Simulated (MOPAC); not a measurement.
Ligand series L-Au-X. Isolated molecules, 0 K electronic values unless said otherwise. One relaxed conformer stands for each flexible species; it need not be the lowest. Multiplicities are imposed; where one is given, others were not computed.

Quantity: electronic energy of isomers of CH2AuNO relative to [Au(H2O)(CN)], in kcal/mol. Semi-empirical values (MOPAC) are differences of heats of formation.

Case: [Au(CNH)(OH)]. Geometry of [Au(CNH)(OH)] (neutral, multiplicity 1, Å):

```xyz
6

Au     0.0762     0.2268     0.0779
N      0.6525     3.0205     1.2295
C      0.4299     1.9381     0.8074
H      0.8425     3.9442     1.5888
O     -0.2931    -1.5704    -0.6068
H     -0.3154    -1.5524    -1.5827
```

Question: What electronic energy of isomers of CH2AuNO relative to [Au(H2O)(CN)] does PM7 // PBE-D3(BJ)/def2-SVP (MOPAC) give?

Answer: 36.4 kcal/mol.
